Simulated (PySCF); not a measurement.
PySCF was given this input:
```python
from pyscf import gto, scf, solvent

mol = gto.M(
    atom='''
B    -0.923183    0.159788    0.346256
Ge    0.950468   -0.156715   -0.350325
H     1.275498   -1.576846   -0.706287
H     1.344996    0.590481   -1.589213
H     2.058497    0.173773    0.604765
C    -1.408289   -0.605245    1.625862
H    -1.674272   -1.622456    1.328000
H    -2.287279   -0.179882    2.106738
H    -0.626077   -0.715243    2.377043
C    -1.866947    1.149775   -0.418354
H    -2.895023    1.181407   -0.062880
H    -1.882850    0.936838   -1.488435
H    -1.461141    2.160698   -0.335652
''',
    basis='6-31g',
    charge=0,
    spin=0,
    verbose=4,
)

mf = scf.RHF(mol)
mf = mf.PCM()
mf.with_solvent.method = 'IEF-PCM'
mf.with_solvent.eps = 32.613
mf.kernel()
```

**Question.** What is the computed total energy (HF/6-31G, IEF-PCM(methanol) (PySCF))?

**Answer.** -2180.6237 Eh

**Question.** What is the computed Mulliken (on the basis functions themselves) charges in atom order (HF/6-31G, IEF-PCM(methanol))?

**Answer.** B1 0.51, Ge2 0.46, H3 -0.16, H4 -0.17, H5 -0.16, C6 -0.77, H7 0.19, H8 0.17, H9 0.17, C10 -0.78, H11 0.16, H12 0.18, H13 0.18

**Question.** Predict the HOMO energy from HF/6-31G, IEF-PCM(methanol).

**Answer.** -10.53 eV

**Question.** What dipole moment does HF/6-31G, IEF-PCM(methanol) give?

**Answer.** 2.16 D

**Question.** What number of basis functions does HF/6-31G, IEF-PCM(methanol) give?

**Answer.** 72

**Question.** Roughly what does it cost on one core?

**Answer.** about 23 core-seconds (a rough figure).
